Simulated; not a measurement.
Removal energies from the meitnerium ion Mt10+, [Hg] 5f14 6p5, by Delta-SCF beside the eigenvalue of the level emptied. All-electron calculation, scalar-relativistic Kohn-Sham, PBEsol, spin-polarised, spherical densities, finite nucleus; Fermi nuclear charge, rms radius of each element as measured or else 0.836 A^(1/3) + 0.57 fm. Program: a radial shooting solver on a logarithmic mesh with Libxc functionals. Open shells are filled with parallel spins first.

removed from,final configuration,Delta-SCF (eV),-eigenvalue (eV)
6p,[Hg] 5f14 6p4,197.27,188.36
5f,[Hg] 5f13 6p5,208.00,195.27
6s,[Xe] 4f14 5d10 5f14 6s1 6p5,265.36,254.94
5d,[Xe] 4f14 5d9 5f14 6s2 6p5,391.52,377.79

Timing: 5 timed runs behind this took 0.42 s of wall time each, on one thread (processor not recorded).
